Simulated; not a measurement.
The uranium ion U2+, configuration [Rn] 5f4.

All-electron calculation, scalar-relativistic Kohn-Sham, SCAN, spin-polarised, spherical densities, finite nucleus; open shells are filled with parallel spins first (spin-orbit coupling, left out, can overturn this in heavy ions); meta-GGA in the generalised Kohn-Sham scheme; Fermi nuclear charge, rms radius 5.8571 fm. Program: a radial shooting solver on a logarithmic mesh with Libxc functionals.

Energy parts (eV):
total: -760968.02
kinetic: 893732.62
electron-nucleus: -1924327.69
Hartree: 282505.57
exchange-correlation: -12878.52

Orbitals (lengths in bohr, moments of r in powers of bohr):
| orbital | occ. | eigenvalue (eV) | <1/r> |
|---|---|---|---|
| 1s down | 1 | -116054.5 | 122.6 |
| 1s up | 1 | -116054.5 | 122.6 |
| 2s up | 1 | -21743.94 | 28.92 |
| 2s down | 1 | -21743.93 | 28.92 |
| 2p up | 3 | -18074.03 | 24.16 |
| 2p down | 3 | -18074.01 | 24.16 |
| 3s up | 1 | -5512.519 | 10.67 |
| 3s down | 1 | -5512.225 | 10.67 |
| 3p up | 3 | -4489.236 | 9.325 |
| 3p down | 3 | -4488.906 | 9.325 |
| 3d up | 5 | -3596.194 | 8.643 |
| 3d down | 5 | -3595.906 | 8.643 |
| 4s up | 1 | -1419.340 | 4.648 |
| 4s down | 1 | -1419.088 | 4.648 |
| 4p up | 3 | -1083.742 | 4.097 |
| 4p down | 3 | -1083.505 | 4.097 |
| 4d up | 5 | -743.5707 | 3.699 |
| 4d down | 5 | -743.2836 | 3.699 |
| 4f up | 7 | -384.3358 | 3.351 |
| 4f down | 7 | -383.8885 | 3.352 |
| 5s up | 1 | -322.6090 | 2.085 |
| 5s down | 1 | -321.8212 | 2.087 |
| 5p up | 3 | -219.4651 | 1.802 |
| 5p down | 3 | -218.3226 | 1.806 |
| 5d up | 5 | -109.8151 | 1.492 |
| 5d down | 5 | -107.9949 | 1.496 |
| 6s up | 1 | -58.7511 | 0.8839 |
| 6s down | 1 | -57.7754 | 0.8724 |
| 6p up | 3 | -34.7285 | 0.6981 |
| 6p down | 3 | -33.7198 | 0.6961 |
| 5f up | 4 | -14.0491 | 0.8877 |

The highest occupied level is 5f up at -14.049 eV. The electron density at the nucleus is 6.763e+06 e/bohr^3 (large components only). The density falls to 0.001 e/bohr^3 at r = 3.81 bohr. Spin moment in Bohr magnetons: 4.

Empty levels of this run are not shown, since the potential may be unsettled where no density lies.

Timing: the run behind this needed 0.46 s of wall time on one thread (processor not recorded).
